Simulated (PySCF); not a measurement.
**Question.** What does the GFN2-xTB structure of InChI=1S/C5H8O2/c1-4-2-5(6)3-7-4/h4H,2-3H2,1H3/t4-/m1/s1 look like in three dimensions?

**Answer.** 
Z-matrix in Å and degrees, rows numbered from 1:
```
C 
C   1  1.5193
C   2  1.5329  1  114.30
C   3  1.5118  2  103.30  1  -146.08
O   4  1.1986  3  127.67  2  -168.37
C   4  1.5188  3  105.81  2    11.07
O   6  1.4040  4  107.03  3     8.09
H   1  1.0869  2  109.93  3    57.98
H   1  1.0865  2  110.05  3   -62.62
H   1  1.0861  2  109.73  3   177.17
H   2  1.1036  1  109.78  3   123.35
H   3  1.0927  2  110.96  1   -30.48
H   3  1.0878  2  114.11  1    92.38
H   6  1.0922  4  112.26  3   127.98
H   6  1.1023  4  108.34  3  -112.19
```

The 4 C–C bonds span 1.512 Å (C3–C4, drawn single) to 1.533 Å (C2–C3, drawn single), a spread of 0.021 Å. Of the pairs four or more bonds apart, H8···H12 is among the closest relative to their van der Waals radii: 2.48 Å, 103 % of the sum of Bondi's values. The 5-membered ring C2–C3–C4–C6–O7 has internal angles of 103.3° to 108.5°; it is puckered, 0.13 Å rms from its mean plane, widest ring torsion 33°. The 3 C–O bonds span 1.199 Å (C4=O5, drawn double) to 1.425 Å (C2–O7, drawn single), a spread of 0.226 Å.

Structure optimised with GFN2-xTB, isolated species.

Point group: C1 (no symmetry element, even within 0.4 Å). No GFN2-xTB frequencies stand behind this structure, so it isn't proved a minimum. One conformer, not necessarily the lowest (C1–C2–C3–C4 -146°, C2–C3–C4–O5 -168°, C3–C4–C6–O7 8°, C4–C6–O7–C2 -26°).

All values are computed, not measured.

The TDDFT B3LYP/def2-SVPD run behind this (15 atoms in its input) took 30 s (wall time) on one thread (processor not recorded).
